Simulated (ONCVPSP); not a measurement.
PBEsol ONCV dataset for selenium, scalar-relativistic all-electron reference.

- Element: Se (Z = 34)
- Generator: ONCVPSP 4.0.1
- Type: optimised norm-conserving Vanderbilt (ONCV)
- Functional: PBEsol
- Relativity: scalar-relativistic
- Frozen core: [Ne] 3s2
- Valence charge: 22
- Reference configuration: 3p6 3d10 4s2 4p2.5 (charge +1.5)
- Partial waves: 4s: rc 1.40 bohr, ncon 5, nbas 10, qcut 4.1 1/bohr, 1 projector; 3p+4p: rc 0.90 bohr, ncon 4, nbas 8, qcut 16.4 1/bohr, 2 projectors; 3d: rc 0.90 bohr, ncon 3, nbas 8, qcut 14.8 1/bohr, local; f scattering state at 0.1 Ha: rc 1.30 bohr, ncon 3, nbas 7, qcut 8.5 1/bohr, 2 projectors, debl 2 Ha
- Local potential: the d channel
- Core correction: Teter function, fcfact 4.75, rcfact 1.6

Q: Estimate the cutoffs (Ha) at which the residual kinetic energy of the hardest occupied pseudo-wave falls to 1 and 0.1 mHa per electron.

A: 100 Ha and 172 Ha.

Q: What does a ghost test show?

A: Ghosts flagged at negative energy: s at -521.3 eV; GHOST(+) flagged for f at 249.6 eV. A true bound ghost makes a file unfit for plane-wave use.

Q: Which valence shell sets the plane-wave cutoff?

A: 3d: 100 Ha for 1 mHa per electron, against 75 Ha for 3p.

Q: Tests: 3p6 3d10 4s2 4p4; 3p6 3d10 4s2 4p3; 3p6 3d10 4s2 4p2; 3p6 3d9 4s2 4p4. Which has the largest error in its energy relative to the reference configuration, and how large is it?

A: 3p6 3d9 4s2 4p4, with +57 meV (all-electron minus pseudo) on +44.31 eV.

Run time: the ONCVPSP run behind this took 3.4 s (wall time) on one thread (processor not recorded).
